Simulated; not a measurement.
Am2+, configuration [Rn] 5f6 6d1 (not the ground configuration).

Calculated with a radial shooting solver on a logarithmic mesh with Libxc functionals: scalar-relativistic Kohn-Sham, TASK exchange with Perdew-Wang LDA correlation, spin-polarised, spherical densities, finite nucleus; open shells are filled with parallel spins first (spin-orbit coupling, left out, can overturn this in heavy ions); meta-GGA in the generalised Kohn-Sham scheme; Fermi nuclear charge, rms radius 5.9048 fm.

Energy parts (Ry):
| part | energy |
|---|---|
| total | -60733.6642 |
| kinetic | 72319.0605 |
| electron-nucleus | -154460.1782 |
| Hartree | 22400.3227 |
| exchange-correlation | -992.8691 |

Orbitals (lengths in bohr, moments of r in powers of bohr; r(90%) holds 90 % of the orbital's charge):
orbital  occ.  eigenvalue (Ry)   <1/r>  r(90%)      <r^2>
1s up       1        -9229.279   129.9  0.0242  0.0002391
1s down     1        -9229.280   129.9  0.0242  0.0002391
2s up       1        -1751.671   30.67  0.0855   0.003557
2s down     1        -1751.669   30.67  0.0855   0.003557
2p up       3        -1439.660   25.16  0.0841   0.003234
2p down     3        -1439.657   25.16  0.0841   0.003234
3s up       1        -449.1457   11.28   0.207    0.02279
3s down     1        -449.0736   11.28   0.207    0.02279
3p up       3        -362.9749   9.740   0.219    0.02474
3p down     3        -362.8984   9.741   0.218    0.02474
3d up       5        -291.4116   8.995   0.206    0.02067
3d down     5        -291.3504   8.996   0.206    0.02066
4s up       1        -118.2005   4.936   0.435     0.1045
4s down     1        -118.1561   4.934   0.435     0.1045
4p up       3        -89.96337   4.309   0.475     0.1229
4p down     3        -89.92782   4.308   0.475     0.1229
4d up       5        -62.64753   3.891   0.503     0.1335
4d down     5        -62.60600   3.890   0.503     0.1335
4f up       7        -34.13163   3.548   0.515     0.1302
4f down     7        -34.05864   3.548   0.515     0.1300
5s up       1        -27.87456   2.243   0.888     0.4423
5s down     1        -27.66898   2.254   0.885     0.4395
5p up       3        -18.98031   1.927    1.01     0.5649
5p down     3        -18.69470   1.938    1.00     0.5605
5d up       5         -9.85681   1.609    1.20     0.7760
5d down     5         -9.48277   1.620    1.20     0.7696
5f up       6         -1.54806   1.071    1.97      1.859
6s up       1         -5.30766  0.9659    1.96      2.122
6s down     1         -4.93167  0.9527    1.99      2.179
6p up       3         -3.09005  0.7709    2.42      3.186
6p down     3         -2.77230  0.7546    2.47      3.305
6d up       1         -1.04509  0.5208    3.69      6.976

The highest occupied level is 6d up at -14.219 eV. The density falls to 0.001 e/bohr^3 at r = 3.82 bohr. Summed over all electrons, <r^2> = 58.42 bohr^2, which gives a Langevin (diamagnetic) susceptibility term of -46.3 x 10^-6 cm^3/mol. Spin moment in Bohr magnetons: 7.

Empty levels of this run are not shown, since the potential may be unsettled where no density lies.

Cost: the run behind this took 0.35 s of wall time on one thread (processor not recorded).
